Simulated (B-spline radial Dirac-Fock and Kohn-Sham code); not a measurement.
Binding energies of Th⁶⁸⁺

System: Th⁶⁸⁺ in the configuration [Ar] 3d4; nuclear rms radius 5.7848 fm (A = 232).

Level of theory: relaxed Dirac-Fock hole states (ΔSCF) with Breit and QED corrections and a finite nucleus; a radial finite-basis atomic code. No correlation. Energies are counted from the vacuum level.

All terms are in eV, carry their sign (relaxation lowers the binding energy) and add up to the binding energy; ⟨r⟩ is the mean radius of the orbital in the initial state.

```csv
subshell,−ε (Koopmans),relaxation,Breit,self-energy,vacuum polarisation,binding energy,⟨r⟩ (bohr)
K,115661.9,-46.95,-445.12,-312.86,75.61,114932.6,0.014
L1,25712.9,-13.41,-55.38,-51.17,11.85,25604.8,0.058
L2,24972.8,-17.34,-89.40,-4.24,1.30,24863.1,0.047
L3,21494.1,-13.49,-48.02,-4.94,-0.32,21427.3,0.057
M1,9788.8,-1.90,-13.01,-13.26,3.03,9763.7,0.146
M2,9477.0,-2.42,-21.09,-1.61,0.40,9452.3,0.136
M3,8587.8,-1.78,-11.17,-1.62,-0.08,8573.1,0.152
"M4,5",8079.8,-2.46,-7.09,0.29,-0.09,8070.4,0.134
```

For the deepest level, K (1s), the Breit terms make up -0.387 % of the binding energy, QED -0.206 % and orbital relaxation -0.041 %.

Going to the tabulated ground configuration of the next ion removes an electron from M4,5 (3d), computed at 8070.4 eV. NIST lists 8180 ± 50 eV as the ionisation energy of this species (theoretical), +109.61 eV from the computed value. Where a p, d or f shell is open in either ion the computed value averages over both j values and all terms, while the table refers to the lowest levels; that difference holds spin-orbit splitting (largest in heavy or highly charged ions), term energies where several electrons share open shells, and correlation, and it can reach 10 % or more.
